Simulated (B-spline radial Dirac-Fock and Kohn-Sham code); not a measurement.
# X-ray lines that fill the M3 vacancy in At⁵⁺

System: At⁵⁺, [Xe] 4f14 5d10 6s2, inside a Watson sphere of charge -5 and radius 3 Å (a model of the Madelung potential; inside it an electron's potential energy is raised by 24.0 eV).

Level of theory: independent-particle rates on relativistic LDA orbitals of the hole state (multipoles up to L = 3, Coulomb Auger matrix elements, transition energies from Dirac-Fock); a radial atomic solver.

```csv
line,multipole,energy (eV),width (meV),share (%)
M3-M4,E1,512.6,0.137,0.163
M3-M5,E1,633.7,2.46,2.93
M3-N1,E1,2370.6,12.7,15.1
M3-N2,E2,2510.8,0.0381,0.0453
M3-N3,E2,2658.0,0.0320,0.0380
M3-N4,E1,2885.0,6.33,7.53
Mγ,E1,2912.4,48.5,57.7
M3-N6,E2,3210.6,0.0946,0.112
M3-N7,E2,3216.8,0.560,0.666
M3-O1,E1,3218.2,2.96,3.52
M3-O4,E1,3377.4,1.10,1.31
M3-O5,E1,3381.3,8.56,10.2
M3-P1,E1,3410.0,0.608,0.722
```

The listed lines hold 100.0 % of the radiative rate. The radiative width is 0.0841 eV in the length form and 0.0835 eV in the velocity form; the two differ because the transition energies are not eigenvalue differences of the potential that gave the orbitals.

Values without a named source are computed, but for edge energies of neutral atoms, which are taken from tables.
